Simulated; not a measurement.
Valence configurations of Pu2+ (all share [Rn]). Calculated with a radial shooting solver on a logarithmic mesh with Libxc functionals: scalar-relativistic Kohn-Sham, r2SCAN, spin-unpolarised, spherical densities, finite nucleus; meta-GGA in the generalised Kohn-Sham scheme; Fermi nuclear charge, rms radius 5.8948 fm. Energies are relative to 5f6; eigenvalues in eV.

valence      E (eV)    e(5f)    e(6d)    e(7p)    e(7s)
5f6           0.000  -14.832        -        -        -
5f4 7s2       8.572  -25.626        -        -  -17.793
5f5 7s1       2.607  -20.003        -        -  -15.893
5f4 6d2       8.690  -21.992  -15.402        -        -
5f5 6d1       3.238  -18.301  -14.055        -        -
5f4 7s1 7p1  14.488  -26.990        -  -12.601  -18.356
5f5.5 7s0.5   0.925  -17.362        -        -  -14.831
5f5 7p1       7.707  -21.361        -  -11.476        -
5f4 7p2      20.181  -28.279        -  -13.221        -
5f3 7s2 7p1  25.262  -32.972        -  -13.547  -20.103

NIST lists [Rn] 5f6 as the ground configuration; this level of theory agrees among the configurations tried. The energies are those of spherical spin-averaged densities, not of single terms.

Timing: 10 timed runs behind this took 0.15 to 0.16 s of wall time each (median 0.15 s), on one thread (processor not recorded).
